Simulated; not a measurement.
The gradient vanishes at this geometry of [BH3(SiH3)]− (point group C3v).

```xyz
8

B     -1.1293     0.0000     0.1288
Si     0.8875     0.0000    -0.1012
H      1.7461     0.0000     1.1628
H      1.5161    -1.1719    -0.8538
H      1.5161     1.1719    -0.8538
H     -1.5785     1.0130    -0.4086
H     -1.3796     0.0000     1.3347
H     -1.5785    -1.0130    -0.4086
```
Charge -1, spin multiplicity 1.

**Question.** Is this stationary point a minimum or a saddle point for PBE-D3(BJ)/def2-TZVPD, restricted? Give the evidence from the Hessian.

**Answer.** First-order saddle, 185i cm⁻¹. Modes (cm⁻¹): 185i, 428, 428, 549, 708, 708, 887, 926, 926, 989, 1103, 1103, 1974, 1974, 1998, 2302, 2338, 2338. The imaginary mode moves all six hydrogens: the BH3 and SiH3 groups twist against each other about the B–Si bond. Stepping along it and relaxing lowers the energy by 1.56 kcal/mol: the bonds are kept, in a shape that is tetrahedral (that point against this one: another conformation, H–B–Si–H torsions 60° against 0/120°), and the point group is then C3v (minimum). The finite-difference Hessian keeps the D3 coordination weights fixed.
